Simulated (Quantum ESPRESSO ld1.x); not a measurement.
Results of a calculation; reference values are marked as such.
One sound ld1.x (Quantum ESPRESSO 7.5) input for the actinium ion Ac+ gives E = -23726.810 hartree in 38 iterations:

```
 &input
    zed=89.0,
    iswitch=1,
    rel=0,
    dft='BLYP',
    config='[Rn] 7s2',
    prefix='ld1',
    max_out_wfc=37,
    file_charge='ld1.rho',
 /
```

Changed or added lines, one case at a time, and what came of them:

- beta=2.0: harmless. The Broyden-type mixing copes: 27 iterations against 38, same energy.
- dx=0.001: refused. The program stops in do_mesh with "ndmx is too small": the mesh holds 3500 points at most, so dx, xmin and rmax must fit that.
- config='[Rn] 7s2 7p2': not converged. The string holds 90 electrons for Z = 89, so the species has charge -1 and is not the one meant. The extra electrons are not bound, and the cycle does not converge.
- config='[Rn] 7s2 5g1': refused. The program stops in el_config with "l not found:G": the config string knows s, p, d and f alone.
- xmin=-14.0: usable despite the warning. The mesh starts very near the nucleus, where rounding noise keeps the residual above the threshold; the energy differs from the sound run by less than 1e-5 hartree.
- dft='R2SCAN': refused. The program stops in set_dft_from_name with "libxc needed for this functional": this build has no Libxc.
- config='[Pd] 7s2': refused. The program stops in el_config with "wrong core: Pd": the cores known are He, Ne, Ar, Kr, Xe, Hg and Rn.
